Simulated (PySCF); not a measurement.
Isomers of C9H12N2.

All values: PBE0/pcSseg-1 (PySCF) at GFN2-xTB geometries, gas phase, one conformer each.

(1) Rank by the highest Hirshfeld charge on any atom, lowest value first.
A. `[cH:1]1[cH:2][c:3]([CH:4]2[CH2:5][CH2:6]2)[n:7]([CH:8]2[CH2:9][CH2:10]2)[n:11]1` with C2–C3–C4–C5 76°, C3–N7–C8–C9 -107°
B. `[CH2:1]=[CH:2][c:3]1[cH:4][cH:5][n:6][n:7][c:8]1[CH:9]([CH3:10])[CH3:11]` with C1–C2–C3–C4 -38°, N7–C8–C9–C10 -77°
C. `CC1=C[C@H](C#N)C(N(C)C)=C1`

(2) Rank by HOMO energy, lowest first.
A. `[cH:1]1[cH:2][c:3]([CH:4]2[CH2:5][CH2:6]2)[n:7]([CH:8]2[CH2:9][CH2:10]2)[n:11]1` with C2–C3–C4–C5 76°, C3–N7–C8–C9 -107°
B. `[CH:1]#[C:2][c:3]1[cH:4][c:5]([CH2:6][CH2:7][CH3:8])[n:9][n:10]1[CH3:11]` with C4–C5–C6–C7 -75°, C5–C6–C7–C8 -67°
C. `[CH2:1]=[CH:2][CH2:3][n:4]1[n:5][cH:6][cH:7][c:8]1[CH:9]1[CH2:10][CH2:11]1` with C1–C2–C3–N4 5°, C2–C3–N4–N5 -109°, C7–C8–C9–C10 34°
D. `CC1=C[C@H](C#N)C(N(C)C)=C1`

(3) Rank by the lowest Hirshfeld charge on any atom, lowest value first.
A. `[cH:1]1[cH:2][c:3]([CH:4]2[CH2:5][CH2:6]2)[n:7]([CH:8]2[CH2:9][CH2:10]2)[n:11]1` with C2–C3–C4–C5 76°, C3–N7–C8–C9 -107°
B. `[CH3:1][CH2:2][CH2:3][CH2:4][n:5]1[cH:6][cH:7][cH:8][c:9]1[C:10]#[N:11]` with C1–C2–C3–C4 177°, C2–C3–C4–N5 62°, C3–C4–N5–C6 76°
C. `[CH2:1]=[CH:2][CH2:3][n:4]1[n:5][cH:6][cH:7][c:8]1[CH:9]1[CH2:10][CH2:11]1` with C1–C2–C3–N4 5°, C2–C3–N4–N5 -109°, C7–C8–C9–C10 34°
D. `[CH2:1]=[CH:2][c:3]1[cH:4][cH:5][n:6][n:7][c:8]1[CH:9]([CH3:10])[CH3:11]` with C1–C2–C3–C4 -38°, N7–C8–C9–C10 -77°

Answers

(1) A (+0.055 e), B (+0.070 e), C (+0.085 e).

(2) B (-6.72 eV), A (-6.58 eV), C (-6.45 eV), D (-5.42 eV).

(3) B (-0.225 e), C (-0.158 e), A (-0.140 e), D (-0.122 e).

All values together:

```
                    SMILES  μ (D)  HOMO (eV)  LUMO (eV)  lowest IAO charge (e)  highest IAO charge (e)  lowest Hirshfeld charge (e)  highest Hirshfeld charge (e)
          C=Cc1ccnnc1C(C)C   4.13      -6.47      -1.69             -0.415 (C)              +0.165 (H)                   -0.122 (C)                    +0.070 (C)
          C#Cc1cc(CCC)nn1C   1.47      -6.72      -0.61             -0.419 (C)              +0.206 (H)                   -0.134 (N)                    +0.095 (H)
         CCc1cc(C2CC2)cnn1   4.62      -6.35      -1.06             -0.414 (C)              +0.157 (H)                   -0.123 (C)                    +0.066 (C)
CC1=C[C@H](C#N)C(N(C)C)=C1   4.00      -5.42      -0.44             -0.428 (C)              +0.188 (H)                   -0.233 (N)                    +0.085 (C)
     c1cc(C2CC2)n(C2CC2)n1   2.61      -6.58       0.53             -0.303 (C)              +0.178 (H)                   -0.140 (N)                    +0.055 (H)
           Cc1ccnnc1C1CCC1   4.32      -6.38      -1.09             -0.428 (C)              +0.164 (H)                   -0.118 (N)                    +0.061 (C)
          C=CCn1nccc1C1CC1   2.79      -6.45       0.23             -0.315 (C)              +0.185 (H)                   -0.158 (N)                    +0.059 (H)
            CCCCn1cccc1C#N   4.41      -6.74      -0.66             -0.415 (C)              +0.171 (H)                   -0.225 (N)                    +0.071 (C)
      C#Cc1ccnn1[C@H](C)CC   1.64      -6.81      -0.60             -0.424 (C)              +0.206 (H)                   -0.122 (C)                    +0.095 (H)
```

Conformers: `[CH2:1]=[CH:2][c:3]1[cH:4][cH:5][n:6][n:7][c:8]1[CH:9]([CH3:10])[CH3:11]` with C1–C2–C3–C4 -38°, N7–C8–C9–C10 -77°; `[CH:1]#[C:2][c:3]1[cH:4][c:5]([CH2:6][CH2:7][CH3:8])[n:9][n:10]1[CH3:11]` with C4–C5–C6–C7 -75°, C5–C6–C7–C8 -67°; `[CH3:1][CH2:2][c:3]1[cH:4][c:5]([CH:6]2[CH2:7][CH2:8]2)[cH:9][n:10][n:11]1` with C1–C2–C3–C4 -174°, C4–C5–C6–C7 149°; `[cH:1]1[cH:2][c:3]([CH:4]2[CH2:5][CH2:6]2)[n:7]([CH:8]2[CH2:9][CH2:10]2)[n:11]1` with C2–C3–C4–C5 76°, C3–N7–C8–C9 -107°; `[CH3:1][c:2]1[cH:3][cH:4][n:5][n:6][c:7]1[CH:8]1[CH2:9][CH2:10][CH2:11]1` with N6–C7–C8–C9 101°, C7–C8–C9–C10 -130°, C8–C9–C10–C11 10°, C9–C10–C11–C8 -10°, C7–C8–C11–C10 128°; `[CH2:1]=[CH:2][CH2:3][n:4]1[n:5][cH:6][cH:7][c:8]1[CH:9]1[CH2:10][CH2:11]1` with C1–C2–C3–N4 5°, C2–C3–N4–N5 -109°, C7–C8–C9–C10 34°; `[CH3:1][CH2:2][CH2:3][CH2:4][n:5]1[cH:6][cH:7][cH:8][c:9]1[C:10]#[N:11]` with C1–C2–C3–C4 177°, C2–C3–C4–N5 62°, C3–C4–N5–C6 76°; `[CH:1]#[C:2][c:3]1[cH:4][cH:5][n:6][n:7]1[C@H:8]([CH3:9])[CH2:10][CH3:11]` with N6–N7–C8–C9 63°, N7–C8–C10–C11 -64°.

Cost: 9 timed runs behind this (PBE0/pcSseg-1 NMR shielding; inputs of 23 atoms) needed 54 s to 3.4 min of wall time each (median 67 s), on one thread of Arm Neoverse V1 or Arm Neoverse V2 (where recorded). Some hosts were shared, so the times are rough.
